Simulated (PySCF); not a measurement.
# Th⁸⁴⁺: ionisation energy

Th⁸⁴⁺ [He] 2s2 2p2 (3P) → Th⁸⁵⁺ [He] 2s2 2p1 (2P), as a difference of total energies. Calculation: PySCF 2.14, in an even-tempered Gaussian basis (15 s from 71 bohr⁻², ratio 2.5; 11 p from 93 bohr⁻², ratio 2.5; 5 d from 340 bohr⁻², ratio 2.7; 4 f from 510 bohr⁻², ratio 2.7); the spin-free X2C one-electron Hamiltonian (Gaussian nucleus). Correlated levels: nothing frozen; virtual orbitals above 40 to 60 times the deepest correlated orbital energy dropped. The calculations carry no spin-orbit coupling.

| method | ionisation energy (eV) |
| --- | --- |
| UHF | 26943.0 |
| LDA | 26931.6 |
| PBE | 26940.0 |
| PBE0 | 26941.0 |
| r2SCAN | 26948.5 |
| PW91 | 26942.5 |
| TPSS | 26940.8 |
| MP2 (all electrons) | 26943.4 |
| SCS-MP2 (all electrons) | 26943.1 |

Spin-orbit coupling is strong in these open shells (close to jj coupling). The scalar numbers leave it out and a first-order estimate fails, so it can dominate the gap to the real levels.

For this ion Breit and QED terms and the two-electron picture change, all absent here, outweigh the differences among the correlated methods.

For comparison: 29410 ± 200 eV (theoretical estimate listed by NIST; NIST Atomic Spectra Database, ionization energies).
